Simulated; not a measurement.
Results of a calculation; reference values are marked as such.
Al II, configuration [He] 2s1 2p6 3s2 3p1 (not the ground configuration). Level of theory: non-relativistic Kohn-Sham, PBE, spin-polarised, spherical densities, point nucleus; open shells are filled with parallel spins first (a radial shooting solver on a logarithmic mesh with Libxc functionals).

X-ray form factor f0, the Fourier transform of the density (f0(0) = 12):

| sin(theta)/lambda (1/angstrom) | f0 (electrons) |
|---|---|
| 0.05 | 11.633 |
| 0.1 | 10.717 |
| 0.15 | 9.628 |
| 0.2 | 8.649 |
| 0.25 | 7.870 |
| 0.3 | 7.258 |
| 0.4 | 6.283 |
| 0.5 | 5.405 |
| 0.6 | 4.579 |
| 0.8 | 3.241 |
| 1 | 2.386 |
| 1.25 | 1.801 |
| 1.5 | 1.498 |
| 2 | 1.179 |

The calculation behind this took 0.11 s of wall time on one thread (processor not recorded).
